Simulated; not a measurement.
Question: Excited configurations of Fr+: one electron is placed in a higher orbital outside [Hg] 6p5. The ground configuration is [Rn]. Method: scalar-relativistic Kohn-Sham, PBE, spin-polarised, spherical densities, finite nucleus; open shells are filled with parallel spins first (spin-orbit coupling, left out, can overturn this in heavy ions); Fermi nuclear charge, rms radius 5.6951 fm; computed with a radial shooting solver on a logarithmic mesh with Libxc functionals. Excitation = E - E(ground); binding = E(ion) - E, where the ion is the core of charge +2; n* = 2/sqrt(2 binding) in atomic units, and the quantum defect is n - n*.

outer orbital  excitation (eV)  binding (eV)     n*  quantum defect  eigenvalue (eV)  <r> (bohr)
7s                      11.843        10.025  2.330           4.670           -7.773       4.392
7p                      14.792         7.077  2.773           4.227           -5.483       5.721
7f                      19.637         2.232  4.938           2.062           -1.737       16.39

Estimate the row for 7d.

Answer: excitation (eV) 17.500; binding (eV) 4.368; n* 3.530; quantum defect 3.470; eigenvalue (eV) -3.369; <r> (bohr) 8.536. The Delta-SCF ionisation energy is 21.868 eV (NIST Atomic Spectra Database: 22 eV, semi-empirical). Self-interaction in the functional shifts the binding energies and quantum defects, so they are the method's values and not measured ones. Open shells are spherical and high-spin; term and fine-structure splittings are not resolved. Spin-orbit splitting is averaged out at the scalar-relativistic level.

Timing: 6 timed runs behind this took 0.3 to 0.47 s of wall time each (median 0.33 s), on one thread (processor not recorded).
